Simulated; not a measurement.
Consider the ligand exchange at a Ga–N bond: `[NH2][GaH][OH]` + CH₃OH → `C[O][GaH][OH]` + NH₃.

Calculated with an electronic-structure code (gas phase, PBE0-D4/def2-TZVP geometries, no zero-point term in ΔE). CCSD(T)/CBS adds triple-zeta CCSD(T) − MP2 to the extrapolated MP2 energy (def2 sets, frozen cores). This one scheme is used for every species. Functionals use def2-TZVPP. For Ga outer-core shells are correlated without core-valence functions, which leaves a few kJ/mol of doubt a bond. Scalar relativity is left out up to krypton. Each species was taken in one conformer, which may not be the lowest.

```
      level  ΔE (kJ/mol)
LDA (SPW92)        -17.4
    PBE0-D4        -18.0
```

Task: What does CCSD(T)/CBS give? (Estimate.)

Result: Computed: -17.4 kJ/mol. The listed levels differ from it by 0.0, -0.6 kJ/mol.

Largest T1 diagnostic among the species: 0.015.

Leaving LDA and LC-ωPBE aside and taking each functional with its dispersion term where it has one, the values, not all of them listed here, spread over 8.5 kJ/mol, from B97M-V to HSE06-D4. In def2-TZVPP, CCSD(T) changes the Hartree–Fock value by −4.5 kJ/mol (the triples alone add −1.6 kJ/mol) and MP2 changes it by −4.7 kJ/mol.

CCSD(T)/CBS has its own doubt, a few kJ/mol and more with outer-core shells, so smaller differences from it don't rank the levels.

Wall-clock times of runs on species here (4 to 9 atoms): PBE0-D4/def2-TZVPP single point (4 runs), 0.46 to 3 s each on 2 threads; PBE0-D4/def2-TZVP vibrational analysis (4 runs), 7.5 s to 2.4 min each on 2 threads, plus one NVIDIA H100 GPU for one of the runs. The processor was AMD EPYC 7R13 (where recorded). Some hosts and some GPUs were shared, and the program was a development build.
